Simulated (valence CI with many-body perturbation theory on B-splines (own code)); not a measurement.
# Ds37+: E2, M1 decay

Calculated by relativistic CI+MBPT: five valence electrons over a frozen Dirac-Fock core [Xe] 4f14, radial functions for each j: 7 s, 7 p, 8 d, 6 f, 4 g, 1 h, with the one-electron correlation potential Σ1 (screened to all orders), the two-electron term Σ2, the three-electron term Σ3, Breit, model QED; selected single and double excitations, second order for the rest (own B-spline code, finite nucleus).

The last digits are not significant, and no measured levels were compared; by estimate large intervals hold to a few tenths of a per cent, small ones and those within an open d or f shell to about a per cent. The list stops below the first excitations out of the core. Only levels of the ground parity were solved; by the run's estimate the other parity begins above the list, which can be wrong where configurations are misplaced.

Lines 51 to 100 of 120 in falling wavelength, among levels below 1011000 cm⁻¹, chosen from the decays that carry over 1 % of a level's rate. Wavelengths and rates use the calculated energies. Electric multipoles are in the length gauge, E1 and E2 with the static RPA response of the core. Weak lines are less certain than strong ones. Lines between different terms over intervals too small for the method are left out, as are lines whose strength nearly cancels. The highest levels of a list are the least certain.

Levels are named by their leading jj configuration (3d3/2^4 stands for four electrons in 3d with j = 3/2), which in mixed levels can hold well under half, so a name can repeat and another be missing. Letters in brackets count levels of one name in rising energy.

| λ vac (nm) | Upper | Lower | Type | A (s⁻¹) | Branch % |
| --- | --- | --- | --- | --- | --- |
| 35.50 | (5d3/2^3 5d5/2^2) J=3/2 [a] | (5d3/2^4 5d5/2) J=5/2 | M1 | 4.39e+05 | 100.0 |
| 35.43 | (5d3/2^2 5d5/2^3) J=13/2 | (5d3/2^3 5d5/2^2) J=11/2 | M1 | 6.89e+04 | 98.9 |
| 35.01 | (5d3/2 5d5/2^4) J=9/2 | (5d3/2^2 5d5/2^3) J=9/2 [b] | M1 | 2.71e+05 | 42.1 |
| 34.93 | (5d3/2 5d5/2^4) J=3/2 [a] | (5d3/2^2 5d5/2^3) J=5/2 [b] | M1 | 1.22e+05 | 10.9 |
| 34.89 | (5d3/2^2 5d5/2^3) J=7/2 [b] | (5d3/2^3 5d5/2^2) J=5/2 [b] | M1 | 8.76e+03 | 5.1 |
| 34.80 | (5d3/2^2 5d5/2^3) J=3/2 [a] | (5d3/2^3 5d5/2^2) J=3/2 [a] | M1 | 4.04e+05 | 48.1 |
| 34.73 | (5d3/2 5d5/2^4) J=3/2 [a] | (5d3/2^2 5d5/2^3) J=3/2 [a] | M1 | 4.48e+05 | 40.2 |
| 34.65 | (5d3/2 5d5/2^4) J=5/2 [b] | (5d3/2^2 5d5/2^3) J=3/2 [b] | M1 | 1.48e+05 | 21.1 |
| 34.60 | (5d3/2 5d5/2^4) J=5/2 [b] | (5d3/2^2 5d5/2^3) J=5/2 [c] | M1 | 2.99e+04 | 4.3 |
| 34.60 | (5d3/2^2 5d5/2^3) J=5/2 [b] | (5d3/2^3 5d5/2^2) J=3/2 [a] | M1 | 6.81e+04 | 14.1 |
| 34.56 | (5d3/2^2 5d5/2^3) J=5/2 [c] | (5d3/2^3 5d5/2^2) J=5/2 [b] | M1 | 1.67e+04 | 2.9 |
| 34.52 | (5d3/2^2 5d5/2^3) J=3/2 [b] | (5d3/2^3 5d5/2^2) J=5/2 [b] | M1 | 1.29e+05 | 56.7 |
| 34.37 | (5d3/2^2 5d5/2^3) J=9/2 [b] | (5d3/2^3 5d5/2^2) J=9/2 | M1 | 3.04e+05 | 56.7 |
| 34.28 | (5d3/2 5d5/2^4) J=5/2 [b] | (5d3/2^2 5d5/2^3) J=7/2 [b] | M1 | 1.14e+04 | 1.6 |
| 34.23 | (5d3/2 5d5/2^4) J=11/2 | (5d3/2^2 5d5/2^3) J=13/2 | M1 | 9.57e+04 | 13.8 |
| 34.12 | (5d3/2^2 5d5/2^3) J=5/2 [b] | (5d3/2^3 5d5/2^2) J=7/2 [a] | M1 | 1.59e+05 | 33.1 |
| 33.98 | (5d3/2 5d5/2^4) J=3/2 [a] | (5d3/2^2 5d5/2^3) J=1/2 [a] | M1 | 3.13e+05 | 28.1 |
| 33.91 | (5d3/2^2 5d5/2^3) J=1/2 [b] | (5d3/2^3 5d5/2^2) J=1/2 | M1 | 2.03e+05 | 49.9 |
| 33.86 | (5d3/2^2 5d5/2^3) J=7/2 [b] | (5d3/2^3 5d5/2^2) J=9/2 | M1 | 9.38e+04 | 54.8 |
| 33.75 | (5d3/2^3 5d5/2^2) J=9/2 | (5d3/2^4 5d5/2) J=5/2 | E2 | 6.55e+02 | 91.2 |
| 33.71 | (5d3/2 5d5/2^4) J=7/2 [b] | (5d3/2^2 5d5/2^3) J=5/2 [c] | M1 | 1.44e+05 | 22.2 |
| 33.63 | (5d3/2 5d5/2^4) J=7/2 [a] | (5d3/2^2 5d5/2^3) J=9/2 [a] | M1 | 2.86e+05 | 31.7 |
| 33.59 | (5d3/2^2 5d5/2^3) J=7/2 [a] | (5d3/2^3 5d5/2^2) J=5/2 [a] | M1 | 1.28e+05 | 24.6 |
| 33.55 | (5d3/2^2 5d5/2^3) J=7/2 [c] | (5d3/2^3 5d5/2^2) J=7/2 [b] | M1 | 1.16e+05 | 40.6 |
| 33.09 | (5d3/2^2 5d5/2^3) J=9/2 [b] | (5d3/2^3 5d5/2^2) J=11/2 | M1 | 9.80e+04 | 18.3 |
| 32.88 | (5d3/2 5d5/2^4) J=5/2 [a] | (5d3/2^2 5d5/2^3) J=5/2 [a] | M1 | 9.74e+05 | 74.8 |
| 32.79 | (5d3/2^3 5d5/2^2) J=5/2 [b] | (5d3/2^4 5d5/2) J=5/2 | M1 | 5.55e+03 | 59.3 |
| 32.79 | (5d3/2^3 5d5/2^2) J=5/2 [b] | (5d3/2^4 5d5/2) J=5/2 | E2 | 2.71e+03 | 28.9 |
| 32.79 | (5d3/2 5d5/2^4) J=11/2 | (5d3/2^2 5d5/2^3) J=9/2 [a] | M1 | 1.24e+05 | 17.9 |
| 32.76 | (5d3/2 5d5/2^4) J=7/2 [a] | (5d3/2^2 5d5/2^3) J=7/2 [a] | M1 | 2.46e+05 | 27.3 |
| 32.71 | (5d3/2^2 5d5/2^3) J=3/2 [c] | (5d3/2^3 5d5/2^2) J=3/2 [b] | M1 | 7.49e+04 | 45.4 |
| 32.46 | (5d3/2 5d5/2^4) J=11/2 | (5d3/2^2 5d5/2^3) J=11/2 | M1 | 3.94e+05 | 56.8 |
| 32.44 | (5d3/2^2 5d5/2^3) J=7/2 [c] | (5d3/2^3 5d5/2^2) J=5/2 [b] | M1 | 5.06e+04 | 17.8 |
| 32.30 | (5d3/2^2 5d5/2^3) J=9/2 [b] | (5d3/2^3 5d5/2^2) J=7/2 [a] | M1 | 8.29e+04 | 15.5 |
| 31.99 | (5d3/2 5d5/2^4) J=5/2 [b] | (5d3/2^2 5d5/2^3) J=5/2 [b] | M1 | 2.01e+05 | 28.8 |
| 31.99 | (5d3/2^2 5d5/2^3) J=5/2 [c] | (5d3/2^3 5d5/2^2) J=3/2 [a] | M1 | 8.42e+04 | 14.5 |
| 31.95 | (5d3/2^2 5d5/2^3) J=3/2 [b] | (5d3/2^3 5d5/2^2) J=3/2 [a] | M1 | 5.46e+04 | 24.0 |
| 31.86 | (5d3/2^2 5d5/2^3) J=7/2 [b] | (5d3/2^3 5d5/2^2) J=7/2 [a] | M1 | 6.04e+03 | 3.5 |
| 31.82 | (5d3/2 5d5/2^4) J=5/2 [b] | (5d3/2^2 5d5/2^3) J=3/2 [a] | M1 | 6.95e+04 | 9.9 |
| 31.74 | (5d3/2^3 5d5/2^2) J=1/2 | (5d3/2^4 5d5/2) J=5/2 | E2 | 1.84e+03 | 73.9 |
| 31.73 | (5d3/2^3 5d5/2^2) J=7/2 [b] | (5d3/2^4 5d5/2) J=5/2 | M1 | 7.47e+03 | 98.1 |
| 31.58 | (5d3/2^2 5d5/2^3) J=5/2 [c] | (5d3/2^3 5d5/2^2) J=7/2 [a] | M1 | 1.84e+05 | 31.6 |
| 31.55 | (5d3/2^2 5d5/2^3) J=7/2 [c] | (5d3/2^3 5d5/2^2) J=9/2 | M1 | 1.10e+05 | 38.7 |
| 31.40 | (5d3/2 5d5/2^4) J=9/2 | (5d3/2^2 5d5/2^3) J=9/2 [a] | M1 | 8.36e+03 | 1.3 |
| 31.39 | (5d3/2^2 5d5/2^3) J=5/2 [d] | (5d3/2^3 5d5/2^2) J=3/2 [b] | M1 | 1.18e+05 | 45.8 |
| 31.36 | (5d3/2^2 5d5/2^3) J=9/2 [c] | (5d3/2^3 5d5/2^2) J=7/2 [b] | M1 | 1.18e+05 | 76.7 |
| 31.23 | (5d3/2^2 5d5/2^3) J=3/2 [a] | (5d3/2^3 5d5/2^2) J=5/2 [a] | M1 | 2.21e+05 | 26.3 |
| 31.10 | (5d3/2 5d5/2^4) J=9/2 | (5d3/2^2 5d5/2^3) J=11/2 | M1 | 8.34e+04 | 13.0 |
| 31.06 | (5d3/2^2 5d5/2^3) J=5/2 [b] | (5d3/2^3 5d5/2^2) J=5/2 [a] | M1 | 5.56e+03 | 1.2 |
| 30.64 | (5d3/2 5d5/2^4) J=9/2 | (5d3/2^2 5d5/2^3) J=7/2 [a] | M1 | 1.23e+05 | 19.1 |

Time and hardware: the calculation behind this took 5 min of wall time on one thread of Arm Neoverse V1. The host was shared, so the time is rough.
